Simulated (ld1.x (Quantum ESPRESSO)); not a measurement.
# Configuration tests for polonium (Po) (ultrasoft)

polonium, ultrasoft, made with ld1.x (Quantum ESPRESSO) 7.5 (PBEsol, scalar-relativistic). Core [Kr] 4d10 4f14, reference 5s2 5p6 5d10 6s2 6p4. Waves: 5s (bound): rcut 1.05, rcutus 1.25 bohr; 6s (bound): rcut 1.05, rcutus 1.25 bohr; 5p (bound): rcut 1.55, rcutus 1.70 bohr; 6p (bound): rcut 1.55, rcutus 1.70 bohr; 5d (bound): rcut 0.85, rcutus 1.20 bohr; 5d channel at -0.5 Ry: rcut 0.85, rcutus 1.20 bohr. Local part: all-electron potential smoothed inside 1.45 bohr (lloc = -1). Core correction: a·sin(br)/r model core, default radius (core density twice the valence density). Augmentation charge: PSQ, inside the norm-conserving radii.

Energies are relative to the spin-unpolarised reference configuration 5s2 5p6 5d10 6s2 6p4; without spin polarisation the order of configurations can differ from experiment.

Its overlap operator is not positive definite in a basis up to 400 Ry (lowest eigenvalue s -4.73, d -0.55), so the file is unfit for use: the generalised eigenproblem breaks down once the basis is large enough, and its test numbers describe a broken file.

| valence configuration | charge | ΔE all-electron (eV) | error AE − PS (meV) |
| --- | --- | --- | --- |
| 5s2 5p6 5d10 6s2 6p3 | +1 | 9.247 | -4.7 |
| 5s2 5p6 5d10 6s2 6p2 | +2 | 26.297 | -22 |
| 5s2 5p6 5d10 6s2 6p1 | +3 | 51.863 | -75 |
| 5s1 5p6 5d10 6s2 6p4 | +1 | 180.285 | -55 |
| 5s2 5p6 5d9 6s2 6p5 | 0 | 29.306 | +17 |
| 5s2 5p6 5d10 6s1 6p4 | +1 | 21.438 | -6.2 |
| 5s2 5p6 5d10 6s2 6p0 | +4 | 86.483 | -209 |

Levels in the configuration 5s2 5p6 5d10 6s2 6p0:

```csv
level,all-electron (eV),pseudo (eV)
5s,-212.691,-213.035
5p,-146.846,-147.461
5d,-73.501,-73.616
6s,-53.947,-54.012
```

The ghost test of this file was not conclusive.

Run time: the run behind this took 2.5 s of wall time on one thread (processor not recorded).
